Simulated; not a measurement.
Calculated with an electronic-structure code (gas phase, PBE0-D4/def2-TZVP geometries, no zero-point term in ΔE). CBS: MP2 limit from def2 TZ/QZ plus the TZ coupled-cluster correction, frozen cores. This one scheme is used for every species. Functionals use def2-TZVPP. B3LYP here is the variant with VWN-RPA as its local correlation; programs differ in this. One conformer a species, not always the lowest.

Consider the formal hydrolysis of a B–B bond: `CBBF` + H₂O → `OBF` + `BC`.

`CBBF`:

```xyz
9

C    -0.148    1.234    0.329
B    -0.469   -0.284    0.193
B     0.466   -1.389   -0.664
F     1.496   -2.030   -0.116
H     0.332    1.301    1.321
H     0.563    1.647   -0.388
H    -1.030    1.875    0.394
H    -1.457   -0.690    0.752
H     0.246   -1.664   -1.821
```

H₂O:

Cartesian coordinates in Å:
```
O -0.188 -0.333 -0.074
H 0.654 -0.046 -0.433
H -0.467 0.379 0.507
```

`OBF`:

```xyz
5

O     0.969    0.257    0.057
B    -0.288   -0.073   -0.286
F    -1.196   -0.327    0.655
H     1.112    0.282    1.009
H    -0.597   -0.139   -1.435
```

`BC`:

Cartesian coordinates in Å:
```
B 0.046 0.295 -0.827
C -0.021 -0.151 0.654
H -0.944 0.629 -1.415
H 1.077 0.254 -1.436
H -0.850 0.267 1.229
H -0.222 -1.235 0.585
H 0.913 -0.059 1.211
```

Question: Is it downhill or uphill in electronic energy at CCSD(T)/CBS, and by how much? (An estimate is asked.)

Answer: Computed: Downhill: ΔE = -1.80 eV.

Question: What do these levels give: B3LYP-D4, r2SCANh-D4, BLYP, r2SCAN, B3LYP, HF/def2-QZVPP? (Estimate.)

Answer: Computed: B3LYP-D4 -1.84, r2SCANh-D4 -1.86, BLYP -1.84, r2SCAN -1.86, B3LYP -1.87, HF/def2-QZVPP -1.99 eV.

Largest T1 diagnostic among the species: 0.013.

At CCSD(T), def2-SVP lies −0.29 eV from the extrapolated value and def2-TZVPP −0.05 eV. In def2-TZVPP, CCSD(T) changes the Hartree–Fock value by +0.14 eV (the triples alone add +0.01 eV) and MP2 changes it by +0.09 eV.

Wall times of runs on species here (3 to 9 atoms): CCSD(T)/def2-SVP single point (4 runs), 0.15 to 1.8 s each; B3LYP-D4/def2-TZVPP single point (4 runs), 0.25 to 2.5 s each; r2SCANh-D4/def2-TZVPP single point (4 runs), 0.4 to 3.3 s each; CCSD(T)/def2-TZVPP single point (4 runs), 0.3 to 40 s each; MP2/def2-QZVPP single point, 12 s; PBE0-D4/def2-TZVP vibrational analysis (4 runs), 0.8 to 72 s each. They ran on 2 threads of Arm Neoverse V2 (where recorded). Some hosts were shared with other jobs. The program was a development build.
